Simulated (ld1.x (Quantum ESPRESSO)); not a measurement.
Values are calculated unless marked as measured or tabulated.
# Hardness and transferability of assorted potentials

Generated with ld1.x 7.5 (TM, RRKJ, ultrasoft, PAW), atompaw 4.2 or ONCVPSP 4.0.1. The cutoff is in Ry: for ld1.x and atompaw files where the sum of valence levels is converged to 10 mRy in a Bessel basis, for ONCV files where the hardest occupied wave has 1 mHa per electron of residual kinetic energy. The error is the largest all-electron minus pseudo excitation energy over each file’s own four to seven test configurations (ionisations up to +4, promotions, holes and added fractions of an electron), all of which were solved. The labels leave out finer settings (local radius, basis sizes, second energies), which also bear on the numbers. Spin-polarised tests are not counted. The rows are a selection from randomly drawn settings: files with unsolved tests, undetermined cutoffs or missed reference levels are left out.

| element | potential | cutoff (Ry) | largest error (meV) | bound ghosts |
| --- | --- | --- | --- | --- |
| Cl | TM, PBEsol, non-relativistic, rc 1.40/1.30/1.50 (spd), local smoothed, core correction yes, reference 3s2 3p5 | 45 | +316 | none |
| Ag | TM, PBE, scalar-relativistic, rc 2.05/2.85/1.80 (spd), local s, core correction yes, reference 4d10 5s1 5p0 | 60 | -1841 | none |
| Ba | PAW, PBE, scalar-relativistic, rc 2.35/2.70/2.85 (spd), local smoothed, core correction yes, reference 5s2 5p6 5d0 6s0 6p0 | 10 | +4.2 | none |
| Hf | ultrasoft, PBE, scalar-relativistic, rc 2.95/3.45/2.60/3.85 (spdf), local f, core correction no, reference 5d2 6s2 6p0 | 12 | +305 | none |
| Pa | TM, LDA (PZ), scalar-relativistic, rc 1.70/2.30/2.80/2.00 (spdf), local p, core correction yes, reference 5f2 6s2 6p6 6d1 7s0 7p0 | 70 | +1579 | none |

**Question.** Fill in the row for N: RRKJ, PBE, non-relativistic, rc 1.00/1.10/0.58 (spd), local d, core correction yes, reference 2s2 2p3.

**Answer.** cutoff 80 Ry, largest error +624 meV, bound ghosts: none.

Timing: 6 timed runs behind this took 0.59 to 2.6 s of wall time each (median 1.5 s), on one thread (processor not recorded).
